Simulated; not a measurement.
Ligand exchange: C3H9N + C3H9AlS → C3H8S + C3H10AlN

Species: C3H9N `CC(C)N`, singlet; C3H9AlS `C[CH](C)[AlH][SH]`, singlet; C3H8S (2-propanethiol) `CC(C)S`, singlet; C3H10AlN `C[CH](C)[AlH][NH2]`, singlet. The partners trade NH2 for SH: C–NH2 and Al–SH bonds give way to C–SH and Al–NH2.

Shapes, held fixed at every level: PBE0-D4/def2-TZVP. Flexible molecules stand in one conformer, not always the lowest. Programs: an electronic-structure code. The zero-point and thermal change to 298 K, harmonic and unscaled (PBE0-D4/def2-TZVP), is -4.0 kJ/mol.

| level | kind | ΔH(298 K) (kJ/mol) | less CCSD(T)/CBS estimate |
| --- | --- | --- | --- |
| SPW92/def2-TZVPP | LDA | +7.4 | +5.7 |
| PBE-D4/def2-TZVPP | GGA | +5.4 | +3.7 |
| PBE0-D4/def2-TZVPP | global hybrid | +8.0 | +6.3 |
| MP2/def2-TZVPP | perturbation theory | -0.4 | -2.1 |
| CCSD(T)/def2-SVP | coupled cluster or CI | +10.7 | +9.0 |
| CCSD/def2-SVP | coupled cluster or CI | +11.4 | +9.7 |
| CCSD/def2-TZVPP | coupled cluster or CI | +3.9 | +2.2 |
| CCSD(T)/CBS estimate | coupled cluster or CI | +1.7 | 0.0 |

The highest level, CCSD(T)/CBS estimate, gives ΔH(298 K) = +1.7 kJ/mol; the levels span -0.4 to +11.4. That is about zero within the method's error. They disagree on the sign: 7 of 8 are positive. The column of differences is taken from that level and isn't an error. No measured value is set beside it here. The CBS estimate extrapolates MP2 from def2-TZVPP and def2-QZVPP and adds CCSD(T) − MP2 in the triple-zeta set, cores frozen.

Run times: 24 of the runs behind this (inputs of 12 to 15 atoms) needed 0.85 s to 15 min of wall time each (median 7 s), on 2 to 4 threads of various AMD EPYC and Arm Neoverse processors (where recorded), plus one NVIDIA H100 GPU for 5 of the runs. Some hosts and some GPUs were shared, so the times are rough. The program was a development build.
